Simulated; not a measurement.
Gas-phase electronic energies from the program, PBE0-D4/def2-TZVP geometries. CCSD(T)/CBS is the MP2 limit (def2-TZVPP, def2-QZVPP) plus CCSD(T) − MP2 in def2-TZVPP, frozen cores. Functionals use def2-TZVPP. B3LYP here is the variant with VWN-RPA as its local correlation; programs differ in this. For Ga outer-core shells are correlated without core-valence functions, which leaves a few kJ/mol of doubt a bond. Scalar relativity is left out up to krypton. Each species was taken in one conformer, which may not be the lowest.

Reaction (ligand exchange at a B–N bond): `BN[SiH2]CO` + `[SiH3][GaH][SH]` → `B[S][GaH][SiH3]` + `N[SiH2]CO`

Is it downhill or uphill in electronic energy at CCSD(T)/CBS, and by how much? (An estimate is asked.)

Computed: Uphill: ΔE = +50.5 kJ/mol.

What do these levels give: PBE-D4, r2SCAN-D4, B3LYP-D4, ωB97X-V, B2PLYP, PBE0, HF/def2-TZVPP, MP2/def2-TZVPP, SCS-MP2/def2-TZVPP, CCSD/def2-TZVPP, MP2/def2-QZVPP, SCS-MP2/def2-QZVPP? (Best estimate.)

The calculation gave: PBE-D4 46.6, r2SCAN-D4 49.9, B3LYP-D4 53.9, ωB97X-V 51.7, B2PLYP 54.8, PBE0 49.2, HF/def2-TZVPP 63.2, MP2/def2-TZVPP 47.9, SCS-MP2/def2-TZVPP 52.3, CCSD/def2-TZVPP 54.1, MP2/def2-QZVPP 47.7, SCS-MP2/def2-QZVPP 52.1 kJ/mol.

Largest T1 diagnostic among the species: 0.014.

The D4 term adds −4.3 kJ/mol with B3LYP and −2.1 kJ/mol with PBE0; it sums over pairs of atoms, weighted by their polarisabilities, and B3LYP, whose exchange is more repulsive, gets the larger term. In def2-TZVPP, CCSD(T) changes the Hartree–Fock value by −11.6 kJ/mol (the triples alone add −2.5 kJ/mol) and MP2 changes it by −15.3 kJ/mol.

Wall-clock times of runs on species here (8 to 13 atoms): PBE-D4/def2-TZVPP single point (4 runs), 2.5 to 5.5 s each on 2 to 4 threads; PBE0-D4/def2-TZVP vibrational analysis (3 runs), 69 s to 3.1 min each on 2 threads, plus one NVIDIA H100 GPU for one of the runs. They ran on various AMD EPYC, Arm Neoverse and Intel Xeon processors. The hosts and some GPUs were shared with other jobs. The program was a development build.
